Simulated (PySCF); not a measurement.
A survey of ²⁹Si NMR shifts

A single conformation, gas phase, averaged over atoms made equivalent by symmetry, fast rotation or ring inversion, non-relativistic. GIAO PBE0/pcSseg-1 shieldings; coordinates at the GFN2-xTB level; PySCF 2.14.

Shieldings were converted by a linear fit to measured shifts: ²⁹Si: δ = 279.94 − 0.822σ (rms 8.9 ppm, 72 shifts, 25.8 ppm with the 6 outliers that the fit left out vs TMS, solution or neat liquid). A few per cent of atoms miss by over 2 rms, more outside the fitted compound classes.

(1) Give the ²⁹Si shifts of `C=N[Si@H]1[SiH2]C[SiH2]N1[SiH3]`, `CO[SiH2]C(=O)OC(C)C`, `C=C(C#N)C[SiH2]COC`, `CC(C)O[SiH2]/C=C/C#N`, `F[Si](F)(F)[Si@@H](P)C1CC1`, `CN(C=O)[C@@H]1C=CC[SiH2]1`.

(2) Order these by ²⁹Si shift, lowest first.
A. CO[SiH2][C@@H](C)C(F)F
B. COC[SiH2]CC(=O)OC
C. CCCc1cnoc1[SiH3]
D. CC/C=C/CO[SiH2]C#N
E. [SiH3]CCCc1ncco1
F. CCO[Si@H]1C[C@H](C#N)C1

Answers

(1) 
```csv
compound,environment,δ (ppm)
[CH2:1]=[N:2][Si@H:3]1[SiH2:4][CH2:5][SiH2:6][N:7]1[SiH3:8],"Si6: silicon bonded to C, N, 2 H, in a 5-membered ring",-17.4
[CH2:1]=[N:2][Si@H:3]1[SiH2:4][CH2:5][SiH2:6][N:7]1[SiH3:8],"Si3: silicon bonded to 2 N, Si, H, in a 5-membered ring",-19.0
[CH2:1]=[N:2][Si@H:3]1[SiH2:4][CH2:5][SiH2:6][N:7]1[SiH3:8],"Si8: silicon bonded to N, 3 H",-55.5
[CH2:1]=[N:2][Si@H:3]1[SiH2:4][CH2:5][SiH2:6][N:7]1[SiH3:8],"Si4: silicon bonded to C, Si, 2 H, in a 5-membered ring",-66.3
CO[SiH2]C(=O)OC(C)C,"silicon bonded to C, O, 2 H",-49.5
C=C(C#N)C[SiH2]COC,"silicon bonded to 2 C, 2 H",-36.3
CC(C)O[SiH2]/C=C/C#N,"silicon bonded to C, O, 2 H",-39.7
[F:1][Si:2]([F:3])([F:4])[Si@@H:5]([PH2:6])[CH:7]1[CH2:8][CH2:9]1,"Si2: silicon bonded to 3 F, Si",-39.6
[F:1][Si:2]([F:3])([F:4])[Si@@H:5]([PH2:6])[CH:7]1[CH2:8][CH2:9]1,"Si5: silicon bonded to C, P, Si, H",-45.3
CN(C=O)[C@@H]1C=CC[SiH2]1,"silicon bonded to 2 C, 2 H, in a 5-membered ring",-38.8
```

(2) C (-81.9 ppm, silicon bonded to C, 3 H), E (-65.1 ppm, silicon bonded to C, 3 H), D (-54.7 ppm, silicon bonded to C, O, 2 H), B (-42.1 ppm, silicon bonded to 2 C, 2 H), A (-19.6 ppm, silicon bonded to C, O, 2 H), F (-9.0 ppm, silicon bonded to 2 C, O, H, in a 4-membered ring).

Timing: 12 timed runs behind this (PBE0/pcSseg-1 NMR shielding; inputs of 17 to 21 atoms) needed 23 s to 3.2 min of wall time each (median 70 s), on one thread of various AMD EPYC, Arm Neoverse and Intel Xeon processors. The hosts were shared, so the times are rough.
